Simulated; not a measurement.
The gradient vanishes at this geometry of CH9NSi2, reached from a start meant as CH9NSi2.

```xyz
13

C      0.1720    -1.0486     0.4675
N     -1.0313    -0.5418    -0.1944
Si    -1.4700     1.1316    -0.3414
Si     1.8010    -0.1868    -0.0084
H     -2.8012     1.1480    -1.0201
H     -1.5841     1.8852     0.9563
H     -0.4494     1.8471    -1.1689
H     -1.8188    -1.1816    -0.1096
H      0.3195    -2.1086     0.1939
H      0.1051    -1.0291     1.5755
H      2.9011    -0.9228     0.6903
H      1.8272     1.2390     0.4445
H      2.0290    -0.2318    -1.4850
```
Charge 0, spin multiplicity 1.

### Question
Is this stationary point a minimum or a saddle point for PBE/def2-TZVP, restricted? Give the evidence from the Hessian.

### Answer
Minimum. Modes (cm⁻¹): 67, 108, 159, 209, 252, 420, 486, 552, 666, 671, 697, 789 (the lowest ones). Another start of this set ends 6.61 kcal/mol lower at this level (the intended structure, SMILES CN[SiH2][SiH3]; C1).
